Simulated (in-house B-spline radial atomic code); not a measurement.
Successive ionisation energies of fermium; each step leads to the configuration of the next row (after the last: [Kr] 4d10 4f14 5s1). NIST's values go from ground level to ground level; the uncertainty of those that are theory runs from under 0.1 % in few-electron ions to several per cent in heavy many-electron ones. Computed with a radial B-spline atomic code at the basis-set limit: non-relativistic Hartree-Fock, average of the configuration, point nuclei.

This level leaves out relativity, spin-orbit splitting included, which matters for heavy ions.

```
  ion           configuration  ionisation energy (eV)  tabulated value (eV)    tabulated kind  computed minus tabulated (eV)  highest orbital  largest mean radius (bohr)
Fm30+           [Xe] 4f14 5d2                   897.7                   909  tabulated theory                          -11.3               5d                     0.64654
Fm31+           [Xe] 4f14 5d1                       ?                     ?  tabulated theory                              ?                ?                           ?
Fm32+               [Xe] 4f14                  1090.0                  1110  tabulated theory                          -20.0               5p                     0.61819
Fm33+  [Kr] 4d10 4f14 5s2 5p5                  1126.9                  1150  tabulated theory                          -23.1               5p                     0.61437
Fm34+  [Kr] 4d10 4f14 5s2 5p4                  1164.0                  1190  tabulated theory                          -26.0               5p                     0.61096
Fm35+  [Kr] 4d10 4f14 5s2 5p3                  1201.4                  1230  tabulated theory                          -28.6               5p                     0.60761
Fm36+  [Kr] 4d10 4f14 5s2 5p2                  1239.1                  1370  tabulated theory                         -130.9               5p                     0.60431
Fm37+  [Kr] 4d10 4f14 5s2 5p1                       ?                     ?  tabulated theory                              ?                ?                           ?
Fm38+      [Kr] 4d10 4f14 5s2                  1376.6                  1550  tabulated theory                         -173.4               5s                     0.59091
```

(1) Fill in the row of Fm31+.

(2) Fill in the row of Fm37+.

## Answers

(1) ionisation energy (eV): 933.3; tabulated value (eV): 944; computed minus tabulated (eV): -10.7; highest orbital: 5d; largest mean radius (bohr): 0.64189.

(2) ionisation energy (eV): 1277.1; tabulated value (eV): 1420; computed minus tabulated (eV): -142.9; highest orbital: 5p; largest mean radius (bohr): 0.60105.

Cost: 10 timed runs behind this took 0.07 to 0.12 s of wall time each (median 0.11 s), on one thread (processor not recorded).
